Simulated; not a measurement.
Values are calculated unless marked as measured or tabulated.
Problem. The uranium ion U23+, 69 electrons, occupied as [Xe] 4f14 5d1. Code: a radial shooting solver on a logarithmic mesh with Libxc functionals. Model: non-relativistic Kohn-Sham, PBE, spin-polarised, spherical densities, point nucleus; open shells are filled with parallel spins first (spin-orbit coupling, left out, can overturn this in heavy ions); relativity is left out, which matters for an element this heavy. Some entries of the table are withheld. Estimate them.

orbital,occ.,eigenvalue (Ry),<1/r> (bohr^-1)
1s up,1,-7423.428,91.44
1s down,1,-7423.428,91.44
2s up,1,-1320.302,21.68
2s down,1,-1320.278,21.68
2p up,3,-1278.712,21.73
2p down,3,-1278.694,21.73
3s up,1,-361.7300,8.543
3s down,1,-361.7193,8.543
3p up,3,-341.4187,8.508
3p down,3,-341.4083,8.508
3d up,5,-303.5411,8.459
3d down,5,-303.5250,8.459
4s up,1,-119.4265,3.887
4s down,1,-119.4097,3.887
4p up,3,-110.0379,3.813
4p down,3,-110.0194,3.813
4d up,5,-92.55952,3.667
4d down,5,-92.53664,3.668
4f up,7,-68.38035,3.443
4f down,7,-68.35623,3.443
5s up,1,-52.77074,1.933
5s down,1,-52.64077,1.935
5p up,3,-48.85180,1.869
5p down,3,-48.72057,1.870
5d up,1,-41.80915,(1)
5d down,0,-41.67780,(2)

Solution. 
(1) 5d up <1/r> (bohr^-1): 1.739
(2) 5d down <1/r> (bohr^-1): 1.739

Run time: the run behind this took 0.23 s on one thread (processor not recorded).
